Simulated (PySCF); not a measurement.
Saddle point of CH3BF2, closed shell (CH₃BF₂ ([CH3][B]([F])[F]) → CH₂BF ([CH2][B][F]) + HF; bonds formed: F2–H4; bonds broken: B1–F2, C3–H4), PBE0-D4/def2-TZVP structure:

```
7
angstrom
B 0.1559 -0.1889 0.7126
F 1.3216 -0.9361 -0.3906
C -0.7131 0.3980 -0.2424
H 0.8818 -0.1270 -0.8198
F 0.6708 -0.2887 1.8946
H -0.9842 -0.1068 -1.1644
H -1.3331 1.2496 0.0101
```

Energies are electronic, without zero-point energy. Barriers and step energies count from the start structure reached by relaxing down the imaginary mode; all methods use the PBE0-D4 structures, on which another method's saddle can fall below an end. Program: PySCF 2.14 with density fitting (its default auxiliary sets; JK sets also for MP2 and CCSD(T)). Basis: def2-TZVPP, with def2-QZVPP for the basis limit. Cores are frozen in the correlated methods. B3LYP uses VWN-RPA correlation. Extrapolation: Hartree–Fock as exp(−7.88 √X), correlation as X^−2.97.

```
   method  barrier (eV)  step energy (eV)
    SPW92         3.718             3.786
   PBE-D4         3.819             3.617
r2SCAN-D4         4.042             3.829
  PBE0-D4             ?             3.807
 B3LYP-D4         4.093             3.719
 BHLYP-D4             ?             3.947
  wB97M-V         4.086             3.805
       HF         4.789             4.092
      MP2             ?             3.838
     CCSD         4.312             3.897
  CCSD(T)         4.197             3.846
```

Q: Fill in the withheld barriers. (An estimate is asked for; the value comes from the calculation.)

A: The calculation gives: PBE0-D4 4.081; BHLYP-D4 4.385; MP2 4.167 eV. Each is the energy of the saddle less that of the start structure, by the same method.

For comparison, the barrier by CCSD(T) at an estimated basis limit (MP2 extrapolated from triple and quadruple zeta, plus CCSD(T) − MP2 in triple zeta) is 4.165 eV.

No T1 diagnostic of these runs exceeds 0.014.

Labels in which every atom is bracketed show which atoms are joined, not bond orders.

For scale, one of the runs: CCSD(T)/def2-TZVPP, 166 basis functions, launched by `OMP_NUM_THREADS=4 python run.py`. Time: 2.6 min of wall clock on 4 CPU threads of a Oxide Virtual Turin-like; the host was shared. Peak host memory: 1.6 GiB.
